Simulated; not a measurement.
At, 85 electrons, occupied as [Hg] 6p5.

Calculated with a radial shooting solver on a logarithmic mesh with Libxc functionals: scalar-relativistic Kohn-Sham, LDA (Slater exchange, Perdew-Zunger correlation), spin-polarised, spherical densities, point nucleus; open shells are filled with parallel spins first (spin-orbit coupling, left out, can overturn this in heavy ions).

Energy parts (eV):
| part | energy |
|---|---|
| total | -621942.67 |
| kinetic | 710841.48 |
| electron-nucleus | -1559144.65 |
| Hartree | 237224.51 |
| exchange-correlation | -10864.02 |

Orbitals (lengths in bohr, moments of r in powers of bohr):
[
 {"orbital": "1s up", "occ.": "1", "eigenvalue (eV)": "-95870.97", "<r>": "0.01529", "<r^4>": "2.952e-07"},
 {"orbital": "1s down", "occ.": "1", "eigenvalue (eV)": "-95870.95", "<r>": "0.01529", "<r^4>": "2.952e-07"},
 {"orbital": "2s up", "occ.": "1", "eigenvalue (eV)": "-17381.63", "<r>": "0.06431", "<r^4>": "0.00004197"},
 {"orbital": "2s down", "occ.": "1", "eigenvalue (eV)": "-17381.62", "<r>": "0.06431", "<r^4>": "0.00004197"},
 {"orbital": "2p up", "occ.": "3", "eigenvalue (eV)": "-14783.93", "<r>": "0.05884", "<r^4>": "0.00003572"},
 {"orbital": "2p down", "occ.": "3", "eigenvalue (eV)": "-14783.92", "<r>": "0.05884", "<r^4>": "0.00003572"},
 {"orbital": "3s up", "occ.": "1", "eigenvalue (eV)": "-4240.554", "<r>": "0.1660", "<r^4>": "0.001497"},
 {"orbital": "3s down", "occ.": "1", "eigenvalue (eV)": "-4240.542", "<r>": "0.1660", "<r^4>": "0.001497"},
 {"orbital": "3p up", "occ.": "3", "eigenvalue (eV)": "-3503.938", "<r>": "0.1686", "<r^4>": "0.001701"},
 {"orbital": "3p down", "occ.": "3", "eigenvalue (eV)": "-3503.925", "<r>": "0.1686", "<r^4>": "0.001701"},
 {"orbital": "3d up", "occ.": "5", "eigenvalue (eV)": "-2787.154", "<r>": "0.1529", "<r^4>": "0.001305"},
 {"orbital": "3d down", "occ.": "5", "eigenvalue (eV)": "-2787.142", "<r>": "0.1529", "<r^4>": "0.001305"},
 {"orbital": "4s up", "occ.": "1", "eigenvalue (eV)": "-997.9532", "<r>": "0.3634", "<r^4>": "0.03191"},
 {"orbital": "4s down", "occ.": "1", "eigenvalue (eV)": "-997.9348", "<r>": "0.3634", "<r^4>": "0.03191"},
 {"orbital": "4p up", "occ.": "3", "eigenvalue (eV)": "-756.7476", "<r>": "0.3887", "<r^4>": "0.04325"},
 {"orbital": "4p down", "occ.": "3", "eigenvalue (eV)": "-756.7277", "<r>": "0.3887", "<r^4>": "0.04325"},
 {"orbital": "4d up", "occ.": "5", "eigenvalue (eV)": "-488.5173", "<r>": "0.4066", "<r^4>": "0.05672"},
 {"orbital": "4d down", "occ.": "5", "eigenvalue (eV)": "-488.4955", "<r>": "0.4066", "<r^4>": "0.05671"},
 {"orbital": "4f up", "occ.": "7", "eigenvalue (eV)": "-194.8506", "<r>": "0.4178", "<r^4>": "0.08092"},
 {"orbital": "4f down", "occ.": "7", "eigenvalue (eV)": "-194.8269", "<r>": "0.4178", "<r^4>": "0.08091"},
 {"orbital": "5s up", "occ.": "1", "eigenvalue (eV)": "-186.7405", "<r>": "0.7878", "<r^4>": "0.6873"},
 {"orbital": "5s down", "occ.": "1", "eigenvalue (eV)": "-186.6909", "<r>": "0.7878", "<r^4>": "0.6870"},
 {"orbital": "5p up", "occ.": "3", "eigenvalue (eV)": "-116.9179", "<r>": "0.8948", "<r^4>": "1.190"},
 {"orbital": "5p down", "occ.": "3", "eigenvalue (eV)": "-116.8616", "<r>": "0.8946", "<r^4>": "1.187"},
 {"orbital": "5d up", "occ.": "5", "eigenvalue (eV)": "-39.7776", "<r>": "1.124", "<r^4>": "3.431"},
 {"orbital": "5d down", "occ.": "5", "eigenvalue (eV)": "-39.6618", "<r>": "1.123", "<r^4>": "3.398"},
 {"orbital": "6s up", "occ.": "1", "eigenvalue (eV)": "-19.8560", "<r>": "1.949", "<r^4>": "27.84"},
 {"orbital": "6s down", "occ.": "1", "eigenvalue (eV)": "-19.4366", "<r>": "1.946", "<r^4>": "27.80"},
 {"orbital": "6p up", "occ.": "3", "eigenvalue (eV)": "-7.0591", "<r>": "2.621", "<r^4>": "103.4"},
 {"orbital": "6p down", "occ.": "2", "eigenvalue (eV)": "-6.6176", "<r>": "2.639", "<r^4>": "108.5"}
]

The highest occupied level is 6p down at -6.618 eV. Spin moment in Bohr magnetons: 1. Summed over all electrons, <r^2> = 76.28 bohr^2, which gives a Langevin (diamagnetic) susceptibility term of -60.4 x 10^-6 cm^3/mol.

The run behind this took 0.41 s of wall time on one thread (processor not recorded).
